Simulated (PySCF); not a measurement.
# Vertical ionisation of several complexes

Computed with PySCF 2.14.0, PBE0, def2-SVP on the ligands and scalar-relativistic core potentials on the metal (def2; Stuttgart 1997 for actinides; CRENBL for Ra), no spin-orbit coupling, vacuum. One electron is taken off at the relaxed geometry; the lower of the one or two spin states computed is given. Charges are Mulliken's.

```json
{"compound": "[LaH4]−", "state": "singlet", "point group": "Td", "M–first ligand (Å)": "2.226", "ionisation energy (eV)": "3.93", "−ε(HOMO) (eV)": "2.17", "state after": "doublet", "change of charge on M (e)": "0.47", "spin on M after (e)": "0.03"}
{"compound": "[Ra(NC)3]−", "state": "singlet", "point group": "D3h", "M–first ligand (Å)": "2.688", "ionisation energy (eV)": "5.54", "−ε(HOMO) (eV)": "4.01", "state after": "doublet", "change of charge on M (e)": "0.27", "spin on M after (e)": "0.00"}
{"compound": "[HgOF]−", "state": "singlet", "point group": "C∞v", "M–first ligand (Å)": "1.877", "ionisation energy (eV)": "2.32", "−ε(HOMO) (eV)": "0.40", "state after": "doublet", "change of charge on M (e)": "0.53", "spin on M after (e)": "0.01"}
{"compound": "[Pb(OH)3]−", "state": "singlet", "point group": "C3", "M–first ligand (Å)": "2.191", "ionisation energy (eV)": "3.46", "−ε(HOMO) (eV)": "1.40", "state after": "doublet", "change of charge on M (e)": "0.35", "spin on M after (e)": "0.12"}
{"compound": "[Ra(SH)3]−", "state": "singlet", "point group": "C3h", "M–first ligand (Å)": "3.066", "ionisation energy (eV)": "3.95", "−ε(HOMO) (eV)": "2.43", "state after": "doublet", "change of charge on M (e)": "0.30", "spin on M after (e)": "-0.04"}
```

**Question.** What follows for compound [HgCl3(H2O)]−, state singlet, point group Cs, M–first ligand (Å) 2.462?

**Answer.** ionisation energy (eV): 5.58, −ε(HOMO) (eV): 3.61, state after: doublet, change of charge on M (e): 0.12, spin on M after (e): -0.01.

One start shape was tried for each compound. Distances are means of the shortest metal–ligand contacts. Open shells may have lower solutions than those found. Ligands: NC cyanide bound by N.

Run times: 18 timed runs behind this (inputs of 3 to 7 atoms) took 0.7 s to 2.2 min of wall time each (median 7.6 s), on 2 threads of various AMD EPYC, Arm Neoverse and Intel Xeon processors. The hosts were shared, so the times are rough.
